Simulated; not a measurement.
Reactions of `C#[C][Al]([CH3])[NH]C`.

Calculated with an electronic-structure code (gas phase, PBE0-D4/def2-TZVP geometries, no zero-point term in ΔE). CCSD(T)/CBS adds triple-zeta CCSD(T) − MP2 to the extrapolated MP2 energy (def2 sets, frozen cores). This one scheme is used for every species. DFT in def2-TZVPP. For Ge outer-core shells are correlated without core-valence functions, which leaves a few kJ/mol of doubt a bond. Scalar relativity is left out up to krypton. One conformer a species, not always the lowest.

| reaction | CCSD(T)/CBS(def2) (kJ/mol) |
| --- | --- |
| `C#[C][Al]([CH3])[NH]C` + `O[CH](Cl)[GeH3]` → `C[NH][Al]([CH3])[Cl]` + `C#C[CH](O)[GeH3]` | ? |
| `C#[C][Al]([CH3])[NH]C` + `CC(O)O[SiH3]` → `C[NH][Al]([CH3])[SiH3]` + `C#COC(C)O` | 232 |
| `C#[C][Al]([CH3])[NH]C` + `C=C[SiH3]` → `C#[C][AlH][CH3]` + `C=C([SiH3])NC` | 139 |
| `C#[C][Al]([CH3])[NH]C` + `NC[SiH2]F` → `C#[C][Al]([CH3])[F]` + `CN[SiH2]CN` | -8 |
| `C#[C][Al]([CH3])[NH]C` + `C#C[SiH2]O` → `C#[C][Al]([CH3])[C]#C` + `CN[SiH2]O` | ? |
| `C#[C][Al]([CH3])[NH]C` + `CB(Cl)Cl` → `C#[C][Al]([CH3])[CH3]` + `CNB(Cl)Cl` | -26 |

Task: Fill in the missing values. (Estimate.)

Result: The calculation gave: `C#[C][Al]([CH3])[NH]C` + `O[CH](Cl)[GeH3]` → `C[NH][Al]([CH3])[Cl]` + `C#C[CH](O)[GeH3]`: -131.1 kJ/mol; `C#[C][Al]([CH3])[NH]C` + `C#C[SiH2]O` → `C#[C][Al]([CH3])[C]#C` + `CN[SiH2]O`: +6.3 kJ/mol.

Largest T1 diagnostic: 0.013, for `C#[C][Al]([CH3])[C]#C`.

Wall-clock times of runs on species here (7 to 15 atoms): PBE0-D4/def2-TZVPP single point (19 runs), 1.6 to 4.8 s each on 2 to 4 threads; CCSD(T)/def2-TZVPP single point (19 runs), 2.3 s to 23 min each on 2 to 4 threads, plus one NVIDIA H100 GPU for one of the runs. They ran on various AMD EPYC and Arm Neoverse processors (where recorded). Some hosts and some GPUs were shared, and the program was a development build.
